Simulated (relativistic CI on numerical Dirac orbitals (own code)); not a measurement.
# Lr⁷⁴⁺: computed level list

These numbers are calculated, not measured: Dirac-Coulomb-Breit CI, orbitals from a KLI potential per configuration, model QED, unscaled Slater integrals (own radial code, finite nucleus).

CI space (outside the closed core [Ar]): 3d10 4s, 3d10 4p, 3d10 4d, 3d10 4f, 3d10 5s, 3d10 5p, 3d10 5d, 3d10 5f, 3d10 5g, 3d9 4s2, 3d9 4p2, 3d8 4s 4p2, 3d10 6s, 3d9 4p 4d, 3d10 6p, 3d9 4s 4p, 3d10 6d, 3d9 4p 4f, 3d8 4s 4d2, 3d10 6f, 3d9 4d2, 3d8 4s 4f2, 3d9 4d 4f, 3d10 7s, 3d9 4s 4d, 3d9 4f2, 3d9 4s 4f, 3d10 8s, 3d8 4s2 4p, 3d9 4s 5s, 3d8 4s2 4d, 3d8 4s2 4f, 3d9 4s 5p, 3d8 4s 4p 4d, 3d9 4s 5d, 3d9 4s 5f. Levels of other configurations are missing.

The lowest level is 3d10 4s 2S_1/2, with 100 % of that term; Hund's rules for 3d10 4s give 2S with J = 1/2, in agreement.

| No. | Configuration | Term | J | E (Ry) | % | Next component (%) | Lifetime (s) |
| --- | --- | --- | --- | --- | --- | --- | --- |
| 1 | 3d10 4s | 2S | 1/2 | 0.000 | 100 |  |  |
| 2 | 3d10 4p | 2P° | 1/2 | 13.439 | 100 |  | 8.62e-12 |
| 3 | 3d10 4p | 2P° | 3/2 | 57.746 | 100 |  | 1.01e-13 |
| 4 | 3d10 4d | 2D | 3/2 | 76.260 | 100 |  | 8.27e-14 |
| 5 | 3d10 4d | 2D | 5/2 | 84.828 | 100 |  | 7.59e-13 |
| 6 | 3d10 4f | 2F° | 5/2 | 103.875 | 100 |  | 1.02e-12 |
| 7 | 3d10 4f | 2F° | 7/2 | 106.565 | 100 |  | 1.99e-12 |
| 8 | 3d10 5s | 2S | 1/2 | 187.066 | 100 |  | 1.37e-14 |
| 9 | 3d10 5p | 2P° | 1/2 | 193.581 | 100 |  | 1.48e-14 |
| 10 | 3d10 5p | 2P° | 3/2 | 214.732 | 100 |  | 3.88e-14 |
| 11 | 3d10 5d | 2D | 3/2 | 223.709 | 100 |  | 3.01e-14 |
| 12 | 3d10 5d | 2D | 5/2 | 227.941 | 100 |  | 2.14e-14 |
| 13 | 3d10 5f | 2F° | 5/2 | 236.507 | 100 |  | 1.19e-14 |
| 14 | 3d10 5f | 2F° | 7/2 | 237.992 | 100 |  | 1.19e-14 |
| 15 | 3d10 5g | 2G | 7/2 | 242.729 | 100 |  | 6.78e-15 |
| 16 | 3d10 5g | 2G | 9/2 | 243.411 | 100 |  | 6.90e-15 |
| 17 | 3d9 4s2 | 2D | 5/2 | 249.180 | 100 |  | 1.71e-11 |
| 18 | 3d9 4s 4p | 4D° | 5/2 | 260.804 | 29 | 28 4P° | 5.33e-11 |
| 19 | 3d9 4s 4p | 2F° | 7/2 | 261.752 | 42 | 35 4F° | 1.92e-11 |
| 20 | 3d9 4s 4p | 2F° | 5/2 | 261.845 | 38 | 27 2D° | 1.01e-11 |
| 21 | 3d9 4s 4p | 2P° | 3/2 | 261.954 | 38 | 31 2D° | 7.65e-12 |
| 22 | 3d9 4s2 | 2D | 3/2 | 272.723 | 100 |  | 5.46e-12 |
| 23 | 3d9 4p2(1S) | 2D | 5/2 | 275.727 | 37 | 18 4D | 3.57e-12 |
| 24 | 3d10 6s | 2S | 1/2 | 280.987 | 100 |  | 1.57e-14 |
| 25 | 3d9 4s 4p | 4F° | 3/2 | 284.375 | 64 | 17 2D° | 1.23e-13 |
| 26 | 3d10 6p | 2P° | 1/2 | 284.620 | 100 |  | 1.72e-14 |
| 27 | 3d9 4s 4p | 2F° | 5/2 | 285.315 | 40 | 34 4F° | 8.76e-12 |
| 28 | 3d9 4s 4p | 2P° | 3/2 | 285.576 | 29 | 27 2D° | 2.24e-14 |
| 29 | 3d9 4s 4p | 4D° | 1/2 | 285.686 | 52 | 42 2P° | 1.83e-14 |
| 30 | 3d10 6p | 2P° | 3/2 | 296.354 | 100 |  | 3.93e-14 |
| 31 | 3d9 4p2(1S) | 2D | 3/2 | 299.413 | 43 | 32 4F | 2.57e-14 |
| 32 | 3d10 6d | 2D | 3/2 | 301.371 | 100 |  | 2.87e-14 |
| 33 | 3d10 6d | 2D | 5/2 | 303.772 | 100 |  | 2.20e-14 |
| 34 | 3d9 4s 4p | 4F° | 9/2 | 305.211 | 100 |  | 8.35e-10 |
| 35 | 3d9 4s 4p | 2D° | 5/2 | 305.716 | 42 | 32 4P° | 3.54e-12 |
| 36 | 3d9 4s 4p | 2D° | 3/2 | 305.756 | 35 | 34 2P° | 3.94e-14 |
| 37 | 3d9 4s 4p | 4D° | 7/2 | 305.814 | 57 | 31 2F° | 1.28e-11 |
| 38 | 3d9 4s 4p | 2P° | 1/2 | 305.881 | 80 | 11 4P° | 1.71e-14 |
| 39 | 3d9 4s 4p | 2F° | 7/2 | 307.437 | 72 | 14 4F° | 7.21e-14 |
| 40 | 3d9 4s 4p | 2P° | 3/2 | 307.563 | 67 | 20 2D° | 2.10e-14 |
| 41 | 3d9 4s 4p | 2D° | 5/2 | 307.791 | 65 | 20 2F° | 7.19e-14 |
| 42 | 3d10 6f | 2F° | 5/2 | 308.445 | 100 |  | 1.40e-14 |
| 43 | 3d10 6f | 2F° | 7/2 | 309.324 | 100 |  | 1.42e-14 |
| 44 | 3d9 4p2(3P) | 4D | 7/2 | 319.315 | 49 | 35 4F | 9.96e-14 |
| 45 | 3d9 4p2(1D) | 2G | 9/2 | 319.475 | 63 | 32 4F | 1.73e-13 |

Energies count from the lowest computed level; ° marks odd parity; lifetimes are radiative, by E1, M1, E2, M2 decay to levels of this space only. Percentages are summed over parent terms; the parents shown are those of the largest component, closed shells are left out there.

The mean weight of the leading LS term, summed over parents, in these 45 levels is 79 %, and that of the leading jj configuration (from the same eigenvectors) 100 %, so jj coupling describes them better and the LS labels are nominal.

At this charge energies of transitions that change n are usually good to better than 1 %, and those within a shell (Δn = 0) to a few per cent.

LS names give the leading component of a level, which can be under half, so a name can repeat, a term be missing and a line seem to break the LS rules.

Timing: the run behind this took 5.1 s (wall time) on one thread (processor not recorded).
